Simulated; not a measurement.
Charge is removed step by step from the 6d down level of Mt, starting from [Rn] 5f14 6d(up 5, down 2) 7s2. Calculated with a radial shooting solver on a logarithmic mesh with Libxc functionals: scalar-relativistic Kohn-Sham, PBE, spin-polarised, spherical densities, finite nucleus; Fermi nuclear charge, rms radius 6.02 fm (estimated from 0.836 A^(1/3) + 0.57 fm).

| removed (e) | E - E(0) (eV) | eigenvalue (eV) | E minus straight line (eV) |
|---|---|---|---|
| 0 | 0.000 | -4.981 | 0.000 |
| 0.25 | 1.505 | -7.072 | -0.822 |
| 0.5 | 3.544 | -9.253 | -1.109 |
| 0.75 | 6.138 | -11.514 | -0.842 |
| 1 | 9.307 | -13.849 | 0.000 |

Removing the whole electron costs 9.307 eV by Delta-SCF, against 4.981 eV from minus the eigenvalue at the starting occupation. Slater's transition state (half an electron removed) gives 9.253 eV. Integrating minus the eigenvalue over the occupation (Janak's theorem) gives 9.307 eV. In this scalar-relativistic scheme the density is built from large components alone, so the theorem holds only approximately. The mean slope of the eigenvalue, de/dn, is 8.87 eV per electron.

Time and hardware: 5 timed runs behind this took 0.54 to 0.65 s of wall time each (median 0.59 s), on one thread (processor not recorded).
